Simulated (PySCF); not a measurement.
# Substituent effects on chemical shifts

Parent skeleton `[CH2:1]=[C:2]([CH2:3][CH2:4][F:5])[SiH2:6][OH:7]`; one hydrogen on atom 1 is replaced by X. Hydrogens on one atom are averaged.

Method: σ from GIAO-PBE0/pcSseg-1, geometry from GFN2-xTB, in PySCF (a single conformation, equivalent nuclei averaged, no relativistic terms, in vacuum).

Scale: TMS for ¹³C, ²⁹Si, ¹H; CFCl3 for ¹⁹F; ¹⁷O vs H2O (reference shieldings calculated alike).

Parent (X = H): C1 137.3, C2 160.1, C3 45.6, C4 92.0, F5 -243.8, Si6 -21.3, O7 21.9, H(C1) 5.98, H(C3) 2.57 ppm. Effects are Δδ = δ(X) − δ(H), positive for deshielding.

Known members:
| X | C1 | C2 | C3 | C4 | F5 | Si6 | O7 | H(C1) | H(C3) |
| --- | --- | --- | --- | --- | --- | --- | --- | --- | --- |
| OCH3 | +30.8 | -48.1 | -11.8 | -7.4 | -1.6 | -9.0 | -8.4 | +0.75 | -0.60 |
| F | +28.1 | -34.3 | -9.0 | -0.2 | -0.5 | -14.6 | -2.7 | +1.09 | -0.20 |
| COCH3 | +2.1 | +15.5 | -6.8 | +0.1 | -2.0 | +2.3 | -8.0 | +0.86 | +0.72 |
| CHO | +8.5 | +13.9 | -10.5 | +1.6 | -1.5 | +5.2 | -5.9 | +0.49 | +0.66 |
| propynyl | -7.6 | +3.1 | -3.1 | +0.3 | -1.7 | -11.9 | -4.7 | +0.30 | +0.05 |

Four more derivatives gave (Δδ, ppm):
```csv
compound,C1,C2,C3,C4,F5,Si6,O7,H(C1),H(C3)
1,-4.2,+28.7,-0.1,-2.0,-0.5,-9.6,+3.5,+0.51,+0.28
2,+21.7,-24.6,-3.2,-5.9,-1.1,-12.1,-15.3,+0.50,+0.07
3,+8.3,+0.3,+0.2,-4.7,+4.2,-6.7,+3.4,+0.56,-0.02
4,-11.0,+9.7,-7.8,-1.5,-4.0,-7.1,-3.4,+0.08,+0.46
```

Their substituents are C2H5, CHF2, COOH, ethynyl. Which is which?

## Answers

1: X = COOH (O=C(O)/C=C(/CCF)[SiH2]O); 2: X = C2H5 (CC/C=C(/CCF)[SiH2]O); 3: X = CHF2 (O[SiH2]/C(=C\C(F)F)CCF); 4: X = ethynyl (C#C/C=C(\CCF)[SiH2]O).

Unscaled 19F shifts against computed CFCl3 carry errors that often reach 10 to 50 ppm. Experimental scales use liquid or dissolved standards, which lie at an offset from isolated H2O (liquid H2O: subtract about 36 ppm).

Run times: 10 timed runs behind this (PBE0/pcSseg-1 NMR shielding; inputs of 16 to 22 atoms) took 28 to 61 s of wall time each (median 43 s), on one thread of Arm Neoverse V1. The hosts were shared with other jobs, which can slow a run.
